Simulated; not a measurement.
CH4INOSi, SMILES `N=C(I)O[SiH3]`. Charge 0, multiplicity 1. I takes the def2 core potential.

Cartesian coordinates in Å:
```
N -1.214 0.645 1.250
C -0.380 1.179 0.487
I -0.184 3.274 0.496
O 0.466 0.637 -0.391
Si 0.604 -1.009 -0.689
H -1.243 -0.373 1.180
H 1.654 -1.109 -1.721
H -0.696 -1.535 -1.173
H 0.992 -1.708 0.560
```

Task: What are the harmonic wavenumbers in cm⁻¹ at PBE0-D4/def2-TZVP (finite differences of forces, unscaled)? (Estimate.)

Result: The calculation gave: 42, 114, 136, 230, 344, 544, 646, 701, 747, 774, 802, 939, 943, 955, 1089, 1219, 1728, 2241, 2247, 2291, 3472.

Task: Is this a minimum?

Result: Yes, all 21 modes are real.

Task: Give the ideal-gas thermochemistry at 298.15 K and 1 bar (rigid rotor, harmonic oscillator; point group Cs, symmetry number 1).

Result: Zero-point energy 132.8 kJ/mol; H(298) − E = 153.2 kJ/mol; entropy 364.5 J/(mol·K), of which translation 175.0, rotation 119.7, vibration 69.7; G(298) − E = 44.6 kJ/mol. Modes under 100 cm⁻¹ are hindered rotations or soft bends, so the harmonic entropy is rough.

Wall times of runs on this molecule (9 atoms): PBE0-D4/def2-TZVP relaxation, 55 s; PBE0-D4/def2-TZVP vibrational analysis, 2.6 min. They ran on 4 threads of Arm Neoverse V2. The hosts were shared, so the times are rough. The program was a development build.
